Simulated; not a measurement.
The gradient vanishes at this geometry of [H3O2]+ (point group Cs).

```xyz
5

O     -0.7103    -0.7049     0.0000
O      0.4529     0.1061     0.0000
H     -1.4344    -0.0543     0.0000
H      1.2659    -0.4231     0.0000
H      0.4259     1.0764     0.0000
```
Charge +1, spin multiplicity 1.

Task: Minimum or saddle, according to r2SCAN0/def2-TZVP, restricted?

Result: Saddle of order 2, 850i, 485i cm⁻¹. Modes (cm⁻¹): 850i, 485i, 996, 1078, 1539, 1645, 3665, 3741, 3823. The lowest imaginary mode moves mainly H5, H4. Stepping along it and relaxing lowers the energy by 0.57 eV: the bonds are kept (that point against this one: sorted bond angles differing by up to 17°; H–O–O–H torsions 121° against 0/180°), and the point group is then Cs (minimum).
